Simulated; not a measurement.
Db III, 103 electrons, occupied as [Rn] 5f13 6d3 7s1 (not the ground configuration).

Method: Dirac Kohn-Sham, PBE, spin-unpolarised, spherical densities, finite nucleus; open shells fill j = l - 1/2 first; Fermi nuclear charge, rms radius 5.96 fm (estimated from 0.836 A^(1/3) + 0.57 fm); computed with a radial shooting solver on a logarithmic mesh with Libxc functionals.

Energy parts (hartree):
| part | energy |
|---|---|
| total | -39717.6035 |
| kinetic | 53122.0760 |
| electron-nucleus | -106611.9241 |
| Hartree | 14388.5000 |
| exchange-correlation | -616.2554 |

Orbitals (lengths in bohr, moments of r in powers of bohr; <r^-3> diverges for s and p1/2; r(max) is where P^2 peaks; r(90%) holds 90 % of the orbital's charge):
| orbital | occ. | eigenvalue (hartree) | r(90%) | r(max) | <r> | <r^-3> |
|---|---|---|---|---|---|---|
| 1s1/2 | 2 | -5920.261 | 0.0208 | 0.006218 | 0.01106 | - |
| 2s1/2 | 2 | -1167.135 | 0.0729 | 0.03911 | 0.04547 | - |
| 2p1/2 | 2 | -1133.303 | 0.0621 | 0.02654 | 0.03592 | - |
| 2p3/2 | 4 | -855.0619 | 0.0784 | 0.03734 | 0.04810 | 57770 |
| 3s1/2 | 2 | -307.2858 | 0.177 | 0.1116 | 0.1195 | - |
| 3p1/2 | 2 | -291.1679 | 0.169 | 0.1021 | 0.1111 | - |
| 3p3/2 | 4 | -224.8977 | 0.199 | 0.1232 | 0.1328 | 15220 |
| 3d3/2 | 4 | -199.6278 | 0.177 | 0.09370 | 0.1136 | 2743 |
| 3d5/2 | 6 | -187.4311 | 0.185 | 0.09903 | 0.1197 | 1929 |
| 4s1/2 | 2 | -84.87096 | 0.368 | 0.2470 | 0.2570 | - |
| 4p1/2 | 2 | -77.19029 | 0.367 | 0.2417 | 0.2531 | - |
| 4p3/2 | 4 | -58.81008 | 0.423 | 0.2809 | 0.2937 | 4316 |
| 4d3/2 | 4 | -46.77014 | 0.423 | 0.2671 | 0.2861 | 751.3 |
| 4d5/2 | 6 | -43.61287 | 0.438 | 0.2776 | 0.2974 | 511.0 |
| 4f5/2 | 6 | -27.75927 | 0.425 | 0.2295 | 0.2781 | 135.6 |
| 4f7/2 | 8 | -26.85753 | 0.432 | 0.2340 | 0.2834 | 124.3 |
| 5s1/2 | 2 | -20.98677 | 0.727 | 0.4976 | 0.5160 | - |
| 5p1/2 | 2 | -17.69847 | 0.750 | 0.5050 | 0.5281 | - |
| 5p3/2 | 4 | -12.72350 | 0.867 | 0.5812 | 0.6111 | 1161 |
| 5d3/2 | 4 | -7.91743 | 0.952 | 0.6084 | 0.6581 | 177.3 |
| 5d5/2 | 6 | -7.18951 | 0.992 | 0.6312 | 0.6850 | 118.0 |
| 5f5/2 | 6 | -1.74075 | 1.34 | 0.7120 | 0.8704 | 19.94 |
| 5f7/2 | 7 | -1.61382 | 1.39 | 0.7266 | 0.8941 | 17.81 |
| 6s1/2 | 2 | -3.83271 | 1.56 | 1.020 | 1.103 | - |
| 6p1/2 | 2 | -2.77050 | 1.72 | 1.088 | 1.203 | - |
| 6p3/2 | 4 | -1.89741 | 2.09 | 1.293 | 1.453 | 188.8 |
| 6d3/2 | 3 | -0.76158 | 3.05 | 1.656 | 2.023 | 15.44 |
| 6d5/2 | 0 | -0.70070 | 3.24 | 1.753 | 2.146 | 9.646 |
| 7s1/2 | 1 | -0.77745 | 3.89 | 2.433 | 2.719 | - |

The highest occupied level is 6d3/2 at -20.724 eV. The electron density at the nucleus is 1.878e+07 e/bohr^3. Summed over all electrons, <r^2> = 61.21 bohr^2, which gives a Langevin (diamagnetic) susceptibility term of -48.5 x 10^-6 cm^3/mol.

The run behind this needed 0.23 s (wall time) on one thread (processor not recorded).
